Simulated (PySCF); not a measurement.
C3H5FO2, SMILES O=C(O)[C@@H](F)C.

Geometry optimised at PBE0-D3(BJ)/def2-SVP. One conformer was computed; it need not be the lowest.

These are PySCF 2.14.0 with TDA-PBE/def2-SVPD values and carry that method's errors.

Vertical excitations. The molecule is in vacuum.

| state | energy (eV) | λ (nm) | f | main pairs |
|---|---|---|---|---|
| S1 | 5.53 | 224 | 0.001 | HOMO→LUMO 100 % |
| S2 | 6.48 | 191 | 0.053 | HOMO→LUMO+1 96 % |
| S3 | 7.06 | 176 | 0.035 | HOMO−2→LUMO 50 %, HOMO−1→LUMO 43 % |
| S4 | 7.27 | 171 | 0.007 | HOMO→LUMO+2 94 % |
| S5 | 7.59 | 163 | 0.002 | HOMO→LUMO+3 64 %, HOMO−3→LUMO 34 % |
| S6 | 7.62 | 163 | 0.014 | HOMO−3→LUMO 64 %, HOMO→LUMO+3 34 % |
| S7 | 7.67 | 162 | 0.005 | HOMO−1→LUMO+1 95 % |
| S8 | 8.01 | 155 | 0.031 | HOMO→LUMO+4 50 %, HOMO−2→LUMO+1 20 %, HOMO−2→LUMO 10 %, HOMO−1→LUMO 9 % |
| S9 | 8.11 | 153 | 0.010 | HOMO−2→LUMO+1 63 %, HOMO→LUMO+4 34 % |
| S10 | 8.27 | 150 | 0.031 | HOMO−4→LUMO 21 %, HOMO−1→LUMO+2 16 %, HOMO−2→LUMO+1 13 %, HOMO→LUMO+4 12 % |
| T1 | 5.03 | 247 | 0 | HOMO→LUMO 100 % |
| T2 | 5.99 | 207 | 0 | HOMO−1→LUMO 86 % |
| T3 | 6.25 | 198 | 0 | HOMO→LUMO+1 98 % |
| T4 | 6.83 | 181 | 0 | HOMO−2→LUMO 88 % |
Triplets are in the Tamm–Dancoff approximation.
